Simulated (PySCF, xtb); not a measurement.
CH₆MoN₂OS, SMILES C[O][Mo](=[NH])(=[NH])[SH], multiplicity 1.

GFN2-xTB (xtb) at its own geometry gives an orbital gap of 2.87 eV and a dipole moment of 4.55 D.

Geometry optimised at PBE0-D3(BJ)/def2-SVP. The multiplicity is an assumed one; other spin states were not compared. The def2 effective core potentials stand for the cores of Mo; spin–orbit coupling is left out. One conformer was computed; it need not be the lowest.

Problem. What does PySCF with HF/def2-TZVP give? (An estimate is asked for; the answer gives what the named calculation found.)

Solution. gap 11.63 eV (levels -9.86 and 1.77 eV), dipole 3.02 D.
